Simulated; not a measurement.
Species: Er+. Configuration: [Xe] 4f12 6s1.

Calculated with a radial shooting solver on a logarithmic mesh with Libxc functionals: scalar-relativistic Kohn-Sham, LDA (Slater exchange, Perdew-Wang correlation), spin-polarised, spherical densities, finite nucleus; open shells are filled with parallel spins first (spin-orbit coupling, left out, can overturn this in heavy ions); Fermi nuclear charge, rms radius 5.2516 fm.

Energy parts (Ry):
total: -26153.1463
kinetic: 28341.5668
electron-nucleus: -64163.7665
Hartree: 10207.5251
exchange-correlation: -538.4717

Orbitals (lengths in bohr, moments of r in powers of bohr; r(90%) holds 90 % of the orbital's charge):
orbital  occ.  eigenvalue (Ry)   <1/r>  r(90%)      <r>
1s up       1        -4212.726   77.48  0.0370  0.02039
1s down     1        -4212.725   77.48  0.0370  0.02039
2s up       1        -708.2412   18.04   0.134  0.08653
2s down     1        -708.2378   18.04   0.134  0.08653
2p up       3        -626.8426   16.67   0.125  0.07674
2p down     3        -626.8400   16.67   0.125  0.07674
3s up       1        -159.0512   6.649   0.331   0.2256
3s down     1        -158.9871   6.651   0.331   0.2256
3p up       3        -134.2805   6.215   0.336   0.2247
3p down     3        -134.2167   6.217   0.336   0.2246
3d up       5        -103.1712   5.893   0.317   0.2039
3d down     5        -103.1214   5.895   0.317   0.2038
4s up       1        -31.77112   2.812   0.731   0.5084
4s down     1        -31.64195   2.812   0.731   0.5085
4p up       3        -23.61708   2.573   0.785   0.5393
4p down     3        -23.49003   2.572   0.785   0.5395
4d up       5        -12.68486   2.271   0.879   0.5839
4d down     5        -12.56080   2.270   0.879   0.5843
4f up       7         -0.78395   1.652    1.44   0.8205
4f down     5         -0.67498   1.638    1.47   0.8339
5s up       1         -4.34439   1.061    1.81    1.251
5s down     1         -4.28081   1.057    1.82    1.254
5p up       3         -2.46469  0.8758    2.21    1.493
5p down     3         -2.41314  0.8725    2.21    1.496
6s up       1         -0.70965  0.3521    5.16    3.557
6s down     0         -0.64694  0.3486    5.29    3.611

The highest occupied level is 4f down at -9.184 eV. The electron density at the nucleus is 9.159e+05 e/bohr^3 (large components only). The density falls to 0.001 e/bohr^3 at r = 4.36 bohr. The spin density at the nucleus is 43.18 e/bohr^3 (1s 0.15, 2s -0.58, 3s -5.66, 4s 1.19, 5s 4.48, 6s 43.61). Spin moment in Bohr magnetons: 3.

Cost: the run behind this needed 0.38 s of wall time on one thread (processor not recorded).
